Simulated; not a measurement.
```yaml
crystal:
  periodic: [false, false, false]
  atoms:
    - {symbol: O, position_ang: [-3.268162, -1.372486, 1.986678]}
    - {symbol: H, position_ang: [-3.717031, -1.939680, 1.344748]}
    - {symbol: C, position_ang: [-0.218206, 3.387880, -1.482065]}
    - {symbol: C, position_ang: [1.024699, 2.792181, -1.712272]}
    - {symbol: C, position_ang: [1.298493, 1.519983, -1.222436]}
    - {symbol: C, position_ang: [0.323378, 0.827641, -0.491655]}
    - {symbol: C, position_ang: [-0.918873, 1.434884, -0.266718]}
    - {symbol: C, position_ang: [-1.195192, 2.706560, -0.756780]}
    - {symbol: I, position_ang: [-2.302065, 0.186784, 0.865389]}
    - {symbol: C, position_ang: [-0.594530, -1.056385, 0.779498]}
    - {symbol: C, position_ang: [-0.580338, -2.293687, 1.398242]}
    - {symbol: C, position_ang: [0.584467, -3.053100, 1.300815]}
    - {symbol: C, position_ang: [1.687567, -2.557634, 0.601064]}
    - {symbol: C, position_ang: [1.644081, -1.303886, 0.000801]}
    - {symbol: C, position_ang: [0.488519, -0.512958, 0.081178]}
    - {symbol: H, position_ang: [-0.424489, 4.388501, -1.870456]}
    - {symbol: H, position_ang: [1.788094, 3.328151, -2.280951]}
    - {symbol: H, position_ang: [2.274631, 1.066899, -1.410155]}
    - {symbol: H, position_ang: [-2.167456, 3.176942, -0.579126]}
    - {symbol: H, position_ang: [-1.475186, -2.605516, 1.943733]}
    - {symbol: H, position_ang: [0.631413, -4.034524, 1.778378]}
    - {symbol: H, position_ang: [2.597880, -3.157061, 0.527615]}
    - {symbol: H, position_ang: [2.518315, -0.929481, -0.535542]}
basis:
  gaussian: {orbitals: def2-TZVP}
magnetization: {spin_polarized: true, initial_magnetization: 2}
hamiltonian: {xc: pbe0, dispersion: d4}
scf: {omitted_lower_state_checks: [starts]}
output: {orbitals: {seedname: orbitals}}
```

```sh
$ dft run in.yaml --threads 4 --pin off --events-out ev --progress --plain --max-ram 6963MiB
```

Q: Does this run fit into the memory that it is given?

A: No. It has 507 basis functions, and the program plans for 8 GiB where 7 GiB are given.

The PBE0-D4/def2-TZVP single point behind this (23 atoms in its input) lasted 13 s of wall time on 4 threads of Arm Neoverse V2. The host was shared with other jobs. The program was a development build.
